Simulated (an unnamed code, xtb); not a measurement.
One start, two levels: [HfH3(OH)2]−, start shape: square pyramidal, O at the apex, trans H/H, H/O.

```xyz
8

Hf    -0.1260    -0.5154    -0.1177
O      0.6022     1.0283     1.5071
H      0.7753     0.6500     2.3834
O     -0.3990     0.8594    -2.0120
H     -0.1904     1.7963    -1.8720
H     -2.1262    -0.4502     0.1096
H     -0.1514    -2.2391     0.9241
H      1.6155    -1.1291    -0.9224
```
Charge -1, spin multiplicity 1.

With GFN2-xTB (xtb 6.7.1) the first stationary point (first-order saddle, 80i cm⁻¹; Cs, six-coordinate with largest angles of 168° and 145°, trans H/O, the sixth contact being to the hydroxyl hydrogen H5, whose O–H bond is intact at 0.96 Å; probably held by the symmetry of the start) lies 20.8 kcal/mol below the start; after following the imaginary mode down by a further 0.58 kcal/mol, the Hf1–H5 contact remains, and the centre, counting it, is six-coordinate with largest angles of 169° and 126°, trans H/O, with the O4–H5 bond still 0.96 Å; point group Cs.

### Question
What does PBE0/def2-TZVPD with def2 ECPs, restricted in the unnamed code give from the same start?

### Answer
A different structure: the first stationary point (first-order saddle, 125i cm⁻¹; Cs, five-coordinate with largest angles of 141° and 140°, probably held by the symmetry of the start) lies 46.7 kcal/mol below the start; after following the imaginary mode down by a further 0.26 kcal/mol, the intended bonds are there, in a shape that is five-coordinate with largest angles of 144° and 137°; point group C1.
Bonds (Å): Hf1–O2 2.003, Hf1–O4 1.980, Hf1–H6 1.938, Hf1–H7 1.921, Hf1–H8 1.946, O2–H3 0.957, O4–H5 0.955; angles (°): O2–Hf1–O4 112.3, O2–Hf1–H6 94.3, O2–Hf1–H7 136.6, O2–Hf1–H8 85.1, O4–Hf1–H6 106.6, O4–Hf1–H7 110.6, O4–Hf1–H8 107.1, H6–Hf1–H7 79.9, H6–Hf1–H8 143.7, H7–Hf1–H8 76.2, Hf1–O2–H3 119.1, Hf1–O4–H5 131.9. Spin–orbit coupling is left out, which matters for heavy atoms.
PBE0: Another start of this set ends 0.26 kcal/mol lower at this level (distorted trigonal bipyramidal, trans O/O; that end against this one: sorted bond angles differing by up to 51°; H–O–Hf–O torsions 0° against 10/120°; C2v). Bonds are judged by distance (1.2 times the sum of covalent radii, 1.32 for bridging hydrogen, 1.5 where pieces are held stiffly; atoms across a flat four-ring of two O, N, S or halogen bridges, and doubly bridged s-block atoms, are not joined).
